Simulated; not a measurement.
Here is a job for the program.
Input:
```yaml
crystal:
  periodic: [false, false, false]
  atoms:
    - {symbol: S, position_ang: [-0.00000000, -0.00000000, -0.07827476]}
    - {symbol: H, position_ang: [0.00000000, 0.00000000, 1.25239617]}
basis:
  gaussian:
    orbitals: 3-21G.json
magnetization: {spin_polarized: true, initial_magnetization: 1}
correlation: {method: ccsd_t}
```
The basis file holds 3-21G in the JSON format of the Basis Set Exchange.

### Question
What does this run give for the T1 diagnostic, number of basis functions, SCF-reference <S^2>?

### Answer

* **T1 diagnostic**: 0.005
* **number of basis functions**: 15
* **SCF-reference <S^2>**: 0.753
